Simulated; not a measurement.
Values are calculated unless marked as measured or tabulated.
Task: These are the eigenvalues of the occupied orbitals of an atom or ion with whole-number occupations (hartree). Level of theory: Dirac Kohn-Sham, LDA (Slater exchange, Perdew-Wang correlation), spin-unpolarised, spherical densities, point nucleus (a radial shooting solver on a logarithmic mesh with Libxc functionals).

| orbital | eigenvalue |
|---|---|
| 1s1/2 | -3820.113 |
| 2s1/2 | -701.5294 |
| 2p1/2 | -675.5323 |
| 2p3/2 | -562.5840 |
| 3s1/2 | -174.1201 |
| 3p1/2 | -162.3227 |
| 3p3/2 | -136.6156 |
| 3d3/2 | -117.6110 |
| 3d5/2 | -112.2788 |
| 4s1/2 | -42.83362 |
| 4p1/2 | -37.60081 |
| 4p3/2 | -31.04661 |
| 4d3/2 | -22.61893 |
| 4d5/2 | -21.40188 |
| 4f5/2 | -10.35785 |
| 4f7/2 | -10.05522 |
| 5s1/2 | -9.08442 |
| 5p1/2 | -7.13470 |
| 5p3/2 | -5.68659 |
| 5d3/2 | -2.86412 |
| 5d5/2 | -2.65908 |
| 6s1/2 | -1.49522 |
| 6p1/2 | -0.97751 |
| 6p3/2 | -0.76599 |
| 7s1/2 | -0.29190 |

Which element is it, and in what charge state? The configuration may be excited. Open shells, if any, are shared by 2j + 1.

Result: Z = 88, radium, charge +1: Ra+ in [Rn] 7s1. The list shows which subshells hold electrons but not how many an open one holds; the 1s level, -3820.1 hartree, gives Z - s = 87.4 by -(Z - s)^2/2, which with screening and relativity narrows Z to a few neighbours, and the depths of the outer levels then fix element, charge and occupations together.

Cost: the run behind this took 0.26 s of wall time on one thread (processor not recorded).
